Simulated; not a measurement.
Isolated molecules relaxed with PBE0-D4/def2-TZVP; ΔE leaves out vibrations. CCSD(T)/CBS adds triple-zeta CCSD(T) − MP2 to the extrapolated MP2 energy (def2 sets, frozen cores). DFT in def2-TZVPP. Each species was taken in one conformer, which may not be the lowest.

Consider the ligand exchange at a B–O bond: `B[O][AlH][CH3]` + `CNCN` → `BN(C)CN` + `[CH3][AlH][OH]`.

| level | ΔE (kJ/mol) |
| --- | --- |
| ωB97M-V | -13.8 |
| r2SCAN | -14.9 |
| PBE0 | -14.3 |
| SCS-MP2/def2-QZVPP | -12.6 |

Problem. What does CCSD(T)/CBS give? (Best estimate.)

Solution. The program gave: -16.0 kJ/mol. The listed levels differ from it by 2.2, 1.1, 1.7, 3.4 kJ/mol.

Largest T1 diagnostic among the species: 0.013.

In def2-TZVPP, CCSD(T) changes the Hartree–Fock value by −30.8 kJ/mol (the triples alone add −4.6 kJ/mol) and MP2 changes it by −33.6 kJ/mol. From PBE to PBE0 (25 % exact exchange), in def2-TZVPP and without D4, ΔE moves by +3.8 kJ/mol. The D4 term adds −4.2 kJ/mol with B3LYP and −2.2 kJ/mol with PBE0; it sums over pairs of atoms, weighted by their polarisabilities, and B3LYP, whose exchange is more repulsive, gets the larger term.

B3LYP here is the variant with VWN-RPA as its local correlation; programs differ in this.

CCSD(T)/CBS has its own doubt, a few kJ/mol and more with outer-core shells, so smaller differences from it don't rank the levels.

Wall-clock times of runs on species here (8 to 14 atoms): PBE0-D4/def2-TZVPP single point (4 runs), 1.2 to 3.7 s each on 2 to 4 threads; PBE0-D4/def2-TZVP vibrational analysis (3 runs), 98 s to 2.9 min each on 2 threads. They ran on AMD EPYC 9R45 or Arm Neoverse V1 (where recorded). Some hosts were shared, so the times are rough. The program was a development build.
